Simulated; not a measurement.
Family: hydrosilsesquioxane cages (HSiO1.5)n. Isolated molecules, 0 K electronic values unless said otherwise. Each species was relaxed from one start; no search for lower structures was made at this level. All members: neutral, multiplicity 1. Level: PBE0-D3(BJ)/def2-SVP // PBE-D3(BJ)/def2-SVP.  The ionisation energy is E(N − 1 electrons) − E(N electrons) at the parent's geometry.

```
species                             n (atoms other than H)  n^(−1/2)  vertical ionisation energy (Delta-SCF) (eV)
----------------------------------  ----------------------  --------  -------------------------------------------
(HSiO1.5)20 cage, dodecahedron                          50    0.1414                                        10.04
(HSiO1.5)12 cage, 6-membered prism                      30    0.1826                                     withheld
(HSiO1.5)10 cage, 5-membered prism                      25    0.2000                                        10.33
(HSiO1.5)8 cage, 4-membered prism                       20    0.2236                                        10.36
(HSiO1.5)6 cage, 3-membered prism                       15    0.2582                                        11.09
(HSiO1.5)4 cage, tetrahedron                            10    0.3162                                        11.37
```

**Question.** Fit vertical ionisation energy (Delta-SCF) = a + b·x to the 5 complete rows by least squares, with x = n^(−1/2). Give a, b and the rms residual, and predict the withheld value.

**Answer.** Means of the 5 rows: x̄ = 0.22788, ȳ = 10.638 eV. Σ(x − x̄)² = 0.016994 and Σ(x − x̄)(y − ȳ) = 0.13985, so b = 8.229 and a = ȳ − b·x̄ = 8.763 eV. The rms residual is 0.154 eV. At x = 0.1826 the line gives 10.27 eV. The run for (HSiO1.5)12 cage, 6-membered prism gave 10.20 eV, so the line is off by 0.07 eV, within twice the rms residual.

Codes: unnamed code.
